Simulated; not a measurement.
All-electron atom: At28+ in [Kr] 4d10 4f11 (the NIST ground configuration).

Calculated with a radial shooting solver on a logarithmic mesh with Libxc functionals: scalar-relativistic Kohn-Sham, PBE, spin-unpolarised, spherical densities, point nucleus.

Energy parts (hartree):
part                       energy
total                 -22505.8204
kinetic                25774.6613
electron-nucleus      -54620.8333
Hartree                 6718.7815
exchange-correlation    -378.4299

Orbitals (lengths in bohr, moments of r in powers of bohr; <r^-3> diverges for s and p1/2):
orbital	occ.	eigenvalue (hartree)	<r^-3>
1s	2	-3557.495	-
2s	2	-670.4386	-
2p	6	-574.6979	34210
3s	2	-186.6407	-
3p	6	-159.4628	8081
3d	10	-133.1629	957.8
4s	2	-65.99114	-
4p	6	-56.87870	2142
4d	10	-46.84229	233.5
4f	11	-36.01590	52.62

The highest occupied level is 4f at -980.04 eV. The density falls to 0.001 e/bohr^3 at r = 1.22 bohr. For comparison, the ionisation energy in NIST's Atomic Spectra Database is 990 eV (theoretical). In exact Kohn-Sham theory the highest level is minus the ionisation energy, but local and semilocal functionals leave it too shallow, through self-interaction and a potential that decays too fast; potentials with the right tail come closer.

Beside tabulated values, note that spin-unpolarised runs miss the spin-polarisation part of the exchange energy of open shells, and scalar-relativistic runs lack spin-orbit coupling.

The calculation behind this needed 0.13 s of wall time on one thread (processor not recorded).
